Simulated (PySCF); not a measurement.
**Computed properties of B(F)(Cl)2(OH2) (BCl₂FH₂O), SMILES FB(Cl)Cl.O (of its parts, which are bonded in the computed structure), neutral, multiplicity 1**

B(F)(Cl)2(OH2) (BCl₂FH₂O), SMILES FB(Cl)Cl.O (of its parts, which are bonded in the computed structure), neutral, multiplicity 1. Coordinates come from a PBE0-D3(BJ)/def2-SVP optimisation. The values are those of a single conformer. All values are computed for the isolated molecule unless a solvent is named; none is compared with measurement here.

**Structure.** All 15 harmonic modes at PBE0-D3(BJ)/def2-SVP (PySCF) are real, so it is a minimum.

**Vibrations.** The strongest infrared lines (harmonic, unscaled, degenerate partners summed) lie at 972 cm⁻¹ (402 km/mol, B 66 %, H 24 %), 604 cm⁻¹ (309 km/mol, B 59 %, H 18 %, Cl 16 %), 1227 cm⁻¹ (297 km/mol, B 69 %, F 25 %). The softest mode is at 121 cm⁻¹ and the zero-point energy is 22.2 kcal/mol.

**Electronic structure.** CAM-B3LYP/def2-TZVP (PySCF) places the frontier levels at -9.85 and 0.32 eV, a gap of 10.17 eV, and gives a dipole moment of 4.88 D and a mean polarisability of 44.0 bohr³.

**Excitations.** TDA-M06-2X/def2-SVPD (PySCF) has S1 at 7.22 eV (172 nm, f = 0.010, weak); the most intense of the 10 singlets computed lies at 8.18 eV (f = 0.13). T1 (TDA) is at 7.18 eV, 0.04 eV under S1. No vertical singlet excitation falls in the visible range (under 3.1 eV).

**NMR.** GIAO shifts at KT2/pcSseg-1 (PySCF) (non-relativistic, atoms alike by connectivity averaged): ¹H at 4.1 ppm against TMS; ¹⁹F at -130.6 ppm against CFCl3; ¹¹B at 0.1 ppm against BF3. Without spin–orbit terms, shifts of atoms bonded to Cl or Br come out too high.
